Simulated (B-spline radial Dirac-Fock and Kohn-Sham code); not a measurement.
# Scattering functions of Cd⁴⁷⁺

System: cadmium as Cd⁴⁷⁺, 1s1.

These are calculated numbers from a radial finite-basis atomic code; the model is Dirac-Fock orbitals of the configuration average with a finite nucleus. f₀ is the Fourier transform of the spherical electron density, S the Waller-Hartree incoherent function, and s = sin θ/λ.

| s (Å⁻¹) | f₀ | S |
| --- | --- | --- |
| 0 | 1.000 | 0.000 |
| 0.05 | 1.000 | 0.000 |
| 0.07 | 1.000 | 0.000 |
| 0.08 | 1.000 | 0.000 |
| 0.11 | 1.000 | 0.000 |
| 0.13 | 1.000 | 0.000 |
| 0.17 | 1.000 | 0.001 |
| 0.21 | 1.000 | 0.001 |
| 0.26 | 0.999 | 0.001 |
| 0.33 | 0.999 | 0.002 |
| 0.42 | 0.998 | 0.003 |
| 0.52 | 0.998 | 0.005 |
| 0.66 | 0.996 | 0.008 |
| 0.82 | 0.994 | 0.012 |
| 1.04 | 0.990 | 0.019 |
| 1.3 | 0.985 | 0.030 |
| 1.64 | 0.976 | 0.046 |
| 2.06 | 0.963 | 0.072 |
| 2.59 | 0.943 | 0.111 |
| 3.25 | 0.912 | 0.168 |
| 4.09 | 0.867 | 0.249 |
| 5.14 | 0.801 | 0.358 |
| 6.46 | 0.713 | 0.492 |

f₀ starts at the number of electrons, 1. The sum of ⟨r²⟩ over the electrons is 0.001208 bohr².
